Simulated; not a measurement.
Results of a calculation; reference values are marked as such.
Task: Successive ionisation energies (eV) of one element, from differences of total energies of ions in their ground configurations, starting at charge 0: 5.446, 10.147, 33.785, 44.423, 55.536, 67.063. Code: a radial shooting solver on a logarithmic mesh with Libxc functionals. Model: scalar-relativistic Kohn-Sham, PBE, spin-unpolarised, spherical densities, point nucleus. Which element is it?

Result: Radium (Z = 88). The first species listed is Ra in [Rn] 7s2, the last Ra5+ in [Hg] 6p3.

Timing: 7 timed runs behind this took 0.18 to 4.7 s of wall time each (median 0.19 s), on one thread (processor not recorded).
